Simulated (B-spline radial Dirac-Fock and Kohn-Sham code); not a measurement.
# Magnetic form factor of the 5f shell of Es¹⁸⁺

System: Es¹⁸⁺, 1s2 2s2 2p6 3s2 3p6 3d10 4s2 4p6 4d10 4f14 5s2 5p6 5d10 5f1 6s2.

Model: Dirac-Fock densities. Program: an atomic code on a B-spline grid. ⟨j_K⟩ is the integral of the 5f radial density with the spherical Bessel function j_K(4πsr), s = sin θ/λ.

Hund's rules give S = 1/2, L = 3, J = 5/2 for 5f1, so g = 0.857, and the dipole approximation is F = ⟨j0⟩ + C₂⟨j2⟩ with C₂ = (2 − g)/g = 1.333.

```
s (Å⁻¹)     ⟨j0⟩     ⟨j2⟩    ⟨j4⟩    ⟨j6⟩  F (dipole)
      0   1.0000   0.0000  0.0000  0.0000      1.0000
   0.04   0.9909   0.0036  0.0000  0.0000      0.9958
   0.05   0.9859   0.0056  0.0000  0.0000      0.9934
   0.07   0.9724   0.0110  0.0000  0.0000      0.9871
   0.08   0.9641   0.0142  0.0001  0.0000      0.9831
    0.1   0.9445   0.0220  0.0002  0.0000      0.9738
   0.13   0.9078   0.0362  0.0005  0.0000      0.9561
   0.15   0.8790   0.0472  0.0009  0.0000      0.9419
   0.19   0.8122   0.0722  0.0021  0.0000      0.9084
   0.24   0.7157   0.1066  0.0051  0.0001      0.8579
   0.29   0.6105   0.1416  0.0100  0.0004      0.7993
   0.36   0.4603   0.1857  0.0207  0.0013      0.7079
   0.44   0.3012   0.2216  0.0381  0.0036      0.5967
   0.55   0.1298   0.2373  0.0680  0.0103      0.4463
   0.68   0.0128   0.2096  0.1020  0.0240      0.2923
   0.84  -0.0282   0.1384  0.1257  0.0467      0.1564
   1.03  -0.0053   0.0564  0.1192  0.0710      0.0699
   1.28   0.0343   0.0009  0.0765  0.0816      0.0355
   1.58   0.0427  -0.0043  0.0263  0.0638      0.0370
```

Radial moments of the shell: ⟨r²⟩ = 0.7725, ⟨r⁴⟩ = 0.8859, ⟨r⁶⟩ = 1.389 in powers of bohr.

Values without a named source are computed, but for edge energies of neutral atoms, which are taken from tables.
